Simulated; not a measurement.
Values are calculated unless marked as measured or tabulated.
Species: Pm4+. Configuration: [Kr] 4d10 4f3 5p6 5f2 (not the ground configuration).

Code: a radial shooting solver on a logarithmic mesh with Libxc functionals. Model: scalar-relativistic Kohn-Sham, PBE, spin-polarised, spherical densities, point nucleus; open shells are filled with parallel spins first (spin-orbit coupling, left out, can overturn this in heavy ions).

Energy parts (hartree):
total: -10012.3690
kinetic: 10680.3154
electron-nucleus: -24210.0882
Hartree: 3743.5238
exchange-correlation: -226.1200

Orbitals (lengths in bohr, moments of r in powers of bohr; <r^-3> diverges for s and p1/2):
[
 {"orbital": "1s up", "occ.": "1", "eigenvalue (hartree)": "-1657.135", "<r^2>": "0.0007316", "<r^-3>": "-", "<r^4>": "1.417e-06", "<1/r>": "67.43"},
 {"orbital": "1s down", "occ.": "1", "eigenvalue (hartree)": "-1657.135", "<r^2>": "0.0007316", "<r^-3>": "-", "<r^4>": "1.417e-06", "<1/r>": "67.43"},
 {"orbital": "2s up", "occ.": "1", "eigenvalue (hartree)": "-271.5504", "<r^2>": "0.01156", "<r^-3>": "-", "<r^4>": "0.0002295", "<1/r>": "15.59"},
 {"orbital": "2s down", "occ.": "1", "eigenvalue (hartree)": "-271.5499", "<r^2>": "0.01156", "<r^-3>": "-", "<r^4>": "0.0002295", "<1/r>": "15.59"},
 {"orbital": "2p up", "occ.": "3", "eigenvalue (hartree)": "-242.7546", "<r^2>": "0.009262", "<r^-3>": "9577", "<r^4>": "0.0001697", "<1/r>": "14.67"},
 {"orbital": "2p down", "occ.": "3", "eigenvalue (hartree)": "-242.7544", "<r^2>": "0.009262", "<r^-3>": "9577", "<r^4>": "0.0001697", "<1/r>": "14.67"},
 {"orbital": "3s up", "occ.": "1", "eigenvalue (hartree)": "-61.25455", "<r^2>": "0.07757", "<r^-3>": "-", "<r^4>": "0.009089", "<1/r>": "5.694"},
 {"orbital": "3s down", "occ.": "1", "eigenvalue (hartree)": "-61.21090", "<r^2>": "0.07749", "<r^-3>": "-", "<r^4>": "0.009069", "<1/r>": "5.697"},
 {"orbital": "3p up", "occ.": "3", "eigenvalue (hartree)": "-52.21442", "<r^2>": "0.07765", "<r^-3>": "1964", "<r^4>": "0.009505", "<1/r>": "5.373"},
 {"orbital": "3p down", "occ.": "3", "eigenvalue (hartree)": "-52.17103", "<r^2>": "0.07755", "<r^-3>": "1967", "<r^4>": "0.009480", "<1/r>": "5.376"},
 {"orbital": "3d up", "occ.": "5", "eigenvalue (hartree)": "-39.82346", "<r^2>": "0.06572", "<r^-3>": "267.3", "<r^4>": "0.007724", "<1/r>": "5.099"},
 {"orbital": "3d down", "occ.": "5", "eigenvalue (hartree)": "-39.79003", "<r^2>": "0.06561", "<r^-3>": "267.7", "<r^4>": "0.007695", "<1/r>": "5.102"},
 {"orbital": "4s up", "occ.": "1", "eigenvalue (hartree)": "-14.22317", "<r^2>": "0.3931", "<r^-3>": "-", "<r^4>": "0.2238", "<1/r>": "2.397"},
 {"orbital": "4s down", "occ.": "1", "eigenvalue (hartree)": "-14.11546", "<r^2>": "0.3931", "<r^-3>": "-", "<r^4>": "0.2239", "<1/r>": "2.397"},
 {"orbital": "4p up", "occ.": "3", "eigenvalue (hartree)": "-11.24155", "<r^2>": "0.4419", "<r^-3>": "436.0", "<r^4>": "0.2902", "<1/r>": "2.212"},
 {"orbital": "4p down", "occ.": "3", "eigenvalue (hartree)": "-11.13449", "<r^2>": "0.4420", "<r^-3>": "435.6", "<r^4>": "0.2906", "<1/r>": "2.211"},
 {"orbital": "4d up", "occ.": "5", "eigenvalue (hartree)": "-7.02338", "<r^2>": "0.5309", "<r^-3>": "49.82", "<r^4>": "0.4512", "<1/r>": "1.951"},
 {"orbital": "4d down", "occ.": "5", "eigenvalue (hartree)": "-6.91744", "<r^2>": "0.5320", "<r^-3>": "49.72", "<r^4>": "0.4540", "<1/r>": "1.949"},
 {"orbital": "4f up", "occ.": "3", "eigenvalue (hartree)": "-2.45605", "<r^2>": "0.8587", "<r^-3>": "7.073", "<r^4>": "1.546", "<1/r>": "1.496"},
 {"orbital": "4f down", "occ.": "0", "eigenvalue (hartree)": "-2.35554", "<r^2>": "0.8755", "<r^-3>": "7.005", "<r^4>": "1.617", "<1/r>": "1.487"},
 {"orbital": "5s up", "occ.": "0", "eigenvalue (hartree)": "-3.59867", "<r^2>": "1.984", "<r^-3>": "-", "<r^4>": "5.591", "<1/r>": "1.001"},
 {"orbital": "5s down", "occ.": "0", "eigenvalue (hartree)": "-3.53292", "<r^2>": "1.996", "<r^-3>": "-", "<r^4>": "5.651", "<1/r>": "0.9958"},
 {"orbital": "5p up", "occ.": "3", "eigenvalue (hartree)": "-2.76974", "<r^2>": "2.486", "<r^-3>": "79.33", "<r^4>": "8.928", "<1/r>": "0.8845"},
 {"orbital": "5p down", "occ.": "3", "eigenvalue (hartree)": "-2.71011", "<r^2>": "2.496", "<r^-3>": "78.27", "<r^4>": "8.974", "<1/r>": "0.8807"},
 {"orbital": "5d up", "occ.": "0", "eigenvalue (hartree)": "-1.67662", "<r^2>": "3.973", "<r^-3>": "6.913", "<r^4>": "23.73", "<1/r>": "0.6914"},
 {"orbital": "5d down", "occ.": "0", "eigenvalue (hartree)": "-1.61984", "<r^2>": "3.950", "<r^-3>": "6.919", "<r^4>": "23.34", "<1/r>": "0.6923"},
 {"orbital": "5f up", "occ.": "2", "eigenvalue (hartree)": "-0.79217", "<r^2>": "10.63", "<r^-3>": "0.6489", "<r^4>": "171.6", "<1/r>": "0.4215"}
]

The highest occupied level is 5f up at -21.556 eV. The configuration is held as typed, so some empty levels lie below it. Summed over all electrons, <r^2> = 48.89 bohr^2, which gives a Langevin (diamagnetic) susceptibility term of -38.7 x 10^-6 cm^3/mol.

Run time: the calculation behind this took 0.3 s of wall time on one thread (processor not recorded).
